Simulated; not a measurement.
Reactions of C₂H₁₁N₄V (`C[N](C)[V](=[NH])([NH2])[NH2]`).

Program: an electronic-structure code. Geometries: PBE0-D4/def2-TZVP. ΔE: electronic, gas phase. CCSD(T)/CBS adds triple-zeta CCSD(T) − MP2 to the extrapolated MP2 energy (def2 sets, frozen cores). This one scheme is used for every species. For V outer-core shells are correlated without core-valence functions, which leaves a few kJ/mol of doubt a bond. Scalar relativity is left out up to krypton. Each species was taken in one conformer, which may not be the lowest.

| reaction | HF/CBS(def2) (kJ/mol) | CCSD(T)/CBS(def2) (kJ/mol) |
| --- | --- | --- |
| `C[N](C)[V](=[NH])([NH2])[NH2]` + NH₃ → `[NH]=[V]([NH2])([NH2])[NH2]` + dimethylamine | -4 | 29 |
| `C[N](C)[V](=[NH])([NH2])[NH2]` + HCl → `[NH]=[V]([NH2])([NH2])[Cl]` + dimethylamine | -103 | -67 |
| `C[N](C)[V](=[NH])([NH2])[NH2]` + H₂O → `[NH]=[V]([NH2])([NH2])[OH]` + dimethylamine | -57 | -15 |
| `C[N](C)[V](=[NH])([NH2])[NH2]` + H–F → `[NH]=[V]([NH2])([NH2])[F]` + dimethylamine | -110 | -54 |

Largest T1 diagnostic: 0.032, for `[NH]=[V]([NH2])([NH2])[NH2]`, so its coupled-cluster energy is less sure.

Wall times of runs on species here: PBE0-D4/def2-TZVP vibrational analysis (9 runs), 0.8 s to 6.2 min each. They ran on 2 to 4 threads of various AMD EPYC, Arm Neoverse and Intel Xeon processors (where recorded), plus one NVIDIA H100 GPU for one of the runs. Some shared hosts and GPUs; development build.
